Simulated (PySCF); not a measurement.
Geometry:
```tsv
atom	x (Å)	y (Å)	z (Å)
C1	-2.743	1.154	-0.526
B2	-2.593	0.204	0.715
C3	-3.828	-0.076	1.650
C4	-1.203	-0.455	1.085
N5	-0.086	-0.340	0.168
C6	-0.184	-1.164	-1.009
Si7	1.156	0.854	0.308
N8	2.686	0.124	-0.056
C9	3.737	0.790	-0.778
C10	3.083	-1.100	0.591
H11	-3.147	0.536	-1.352
H12	-3.471	1.966	-0.375
H13	-1.788	1.566	-0.884
H14	-4.112	0.866	2.153
H15	-4.713	-0.361	1.056
H16	-3.664	-0.840	2.425
H17	-1.356	-1.519	1.369
H18	-0.937	0.027	2.049
H19	-0.284	-2.234	-0.742
H20	0.727	-1.063	-1.619
H21	-1.051	-0.905	-1.649
H22	0.983	1.381	1.703
H23	1.086	2.011	-0.646
H24	4.576	1.100	-0.123
H25	4.163	0.133	-1.561
H26	3.351	1.693	-1.273
H27	3.857	-0.941	1.369
H28	2.212	-1.573	1.069
H29	3.495	-1.824	-0.138
```

Geometry: PBE0-D3(BJ)/def2-SVP; GIAO shifts from PySCF 2.14, gas phase, non-relativistic, averaged over equivalent atoms.

At PBE0/pcSseg-1 (272 basis functions, 75 s wall time on 1 thread of an Arm Neoverse V1, shared host):
| atoms | δ (ppm) |
| --- | --- |
| C4 | 57.9 |
| C9/C10 | 37.6 |
| C6 | 35.7 |
| C1/C3 | 11.3 |
| B2 | 90.3 |
| N5 | 31.4 |
| N8 | 27.9 |
| Si7 | -21.9 |
| H22/H23 | 4.76 |
| H17/H18 | 3.00 |
| H24/H25/H26/H27/H28/H29 | 2.51 |
| H19/H20/H21 | 2.37 |
| H11/H12/H13/H14/H15/H16 | 0.82 |

Shifts are taken against calculated references (same method and geometry level): 13C (184.41 ppm), 29Si (351.99 ppm), 1H (31.27 ppm) against TMS; BF3·OEt2 for 11B (100.73 ppm); NH3 for 15N (265.67 ppm).

Predict the values at HF/pcSseg-1 on the same geometry.

Results:


```
                  atoms  δ at HF/pcSseg-1  change
                     C4              49.6    -8.3
                 C9/C10              34.2    -3.4
                     C6              32.4    -3.3
                  C1/C3              10.1    -1.2
                     B2              85.1    -5.2
                     N5               5.4   -26.0
                     N8               4.6   -23.3
                    Si7             -23.1    -1.2
                H22/H23              4.09   -0.67
                H17/H18              2.53   -0.47
H24/H25/H26/H27/H28/H29              2.36   -0.15
            H19/H20/H21              2.19   -0.18
H11/H12/H13/H14/H15/H16              0.71   -0.11
```

References, each an isolated molecule treated in the same way: 13C (σ = 190.85 ppm), 29Si (σ = 393.43 ppm), 1H (σ = 31.69 ppm) against TMS; 11B (σ = 115.29 ppm) vs BF3·OEt2; 15N (σ = 265.72 ppm) against NH3.

The largest change is at N5 (nitrogen bonded to 2 C, Si). Cost: 272 basis functions, 43 s wall time on 1 thread of an Arm Neoverse V1, shared host. The order of the carbon signals is the same at both levels.

A carbon bonded to boron is broadened by the quadrupolar boron nucleus and is often missing from a measured spectrum. Experimental scales use liquid or dissolved standards, which lie at an offset from isolated NH3 (liquid NH3: subtract about 20 ppm).
